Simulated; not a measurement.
Polarisability of the magnesium ion Mg+, [Ne] 3s1, at imaginary frequency. Calculated with a radial shooting solver on a logarithmic mesh with Libxc functionals: scalar-relativistic Kohn-Sham, LDA (Slater exchange, Perdew-Wang correlation), spin-polarised, spherical densities, finite nucleus; open shells are filled with parallel spins first; Fermi nuclear charge, rms radius 3.057 fm. Response by self-consistent Sternheimer equations with the Hartree and adiabatic LDA kernel, the relativistic mass of each level held fixed and spin-orbit coupling left out.

w (hartree)  alpha1(iw) (bohr^3)  alpha2(iw) (bohr^5)
0.00266                    30.34                163.2
0.0143                     30.15                162.9
0.0360                     29.13                161.2
0.0697                     26.23                155.7
0.118                      20.96                143.4
0.186                      14.48                121.7
0.280                      8.859                92.10
0.413                      5.053                61.24
0.605                      2.823                36.09
0.892                      1.602                19.23
1.35                      0.9394                9.377
2.12                      0.5556                4.162
3.59                      0.3004                1.616
6.94                      0.1222               0.4883
17.5                     0.02637              0.08443

Static values: alpha1 = 30.35 bohr^3 (4.498 angstrom^3; uncoupled 35.29), alpha2 = 163.2 bohr^5, alpha3 = 1694 bohr^7. C6 = 124.8, C8 = 4313, triple-dipole C9 = 2790 atomic units. One-pole (London) frequency 4 C6 / (3 alpha1^2) = 0.181 hartree, against 0.441 for minus the highest occupied eigenvalue.

The run behind this took 0.53 s (wall time) on one thread (processor not recorded).
